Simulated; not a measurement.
Reactions of C$_{2}$H$_{6}$FGa, SMILES `C[CH](F)[GaH2]`.

Computed with an electronic-structure code on PBE0-D4/def2-TZVP structures; ΔE is electronic, products minus reactants. CBS: MP2 limit from def2 TZ/QZ plus the TZ coupled-cluster correction, frozen cores. This one scheme is used for every species. Functionals use def2-TZVPP. Elements past krypton have def2 core potentials. For Br, Ga, In, Sn outer-core shells are correlated without core-valence functions, which leaves a few kJ/mol of doubt a bond. Scalar relativity is left out up to krypton. Each species was taken in one conformer, which may not be the lowest.

| reaction | B2PLYP (kJ/mol) |
| --- | --- |
| `C[CH](F)[GaH2]` → `[CH3][GaH][CH2]F` | -31 |
| `C[CH](F)[GaH2]` + `C=N` → `C=NC(C)F` + `[GaH3]` | -21 |
| `C[CH](F)[GaH2]` + `[SiH3][O][Al]([Cl])[Br]` → `[SiH3][O][Al]([Cl])[GaH2]` + `CC(F)Br` | 130 |
| `C[CH](F)[GaH2]` + `[SiH3][SiH2][CH2][InH2]` → `[SiH3][SiH2][CH2][GaH2]` + `C[CH](F)[InH2]` | -3 |
| `C[CH](F)[GaH2]` + `NB1CS1` → `[GaH2][NH]B1CS1` + `CCF` | -96 |
| `C[CH](F)[GaH2]` + `[SiH3][SnH3]` → `[GaH2][SiH2][SnH3]` + `CCF` | -65 |
| `C[CH](F)[GaH2]` + `C#C[SiH3]` → `C#C[SiH2][GaH2]` + `CCF` | -52 |
| `C[CH](F)[GaH2]` → `[CH]F` + `[CH3][GaH2]` | 343 |
| `C[CH](F)[GaH2]` + `CCB(C)[SiH3]` → `C[B]([SiH3])[GaH2]` + `CCC(C)F` | -8 |
| `C[CH](F)[GaH2]` + `[CH3][AlH][Cl]` → `[CH3][Al]([Cl])[GaH2]` + `CCF` | -63 |

(1) Give the CCSD(T)/CBS values in the same order. (Best estimate.)

Largest T1 diagnostic: 0.018, for `[CH]F`.

Answers

(1) The calculation gave: -33, -15, 135, 7, -96, -66, -51, 345, -11, -62 kJ/mol.

Wall-clock times of runs on species here (3 to 16 atoms): PBE0-D4/def2-TZVPP single point (25 runs), 0.71 to 5.5 s each on 2 to 4 threads; PBE0-D4/def2-TZVP vibrational analysis (22 runs), 5.5 s to 4.2 min each on 2 to 4 threads, plus one NVIDIA H100 GPU for 2 of the runs. They ran on various AMD EPYC, Arm Neoverse and Intel Xeon processors (where recorded). Some hosts and some GPUs were shared with other jobs. The program was a development build.
